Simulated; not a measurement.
Harmonic frequencies (cm⁻¹) at PBE0-D4/def2-TZVP from the program: 140, 172, 234, 404, 464, 510, 692, 826, 908, 971, 974, 1028, 1064, 1127, 1329, 1370, 1408, 1442, 1460, 1482, 1681, 3059, 3095, 3123, 3151, 3158, 3249.

Each molecule was computed in one conformer, which needn't be the lowest.

(1) Which molecule is it?
A. `OCC[AsH2]`
B. `O[As]1CCO1`
C. `OC[SiH2][AsH2]`
D. `C=C(C)C=S`

Results:

(1) D.

Wall-clock times of runs on species here: PBE0-D4/def2-TZVP vibrational analysis (4 runs), 2.4 to 3.2 min each. They ran on 4 threads of AMD EPYC 7R43 or Arm Neoverse V2 (where recorded). Some shared hosts; development build.
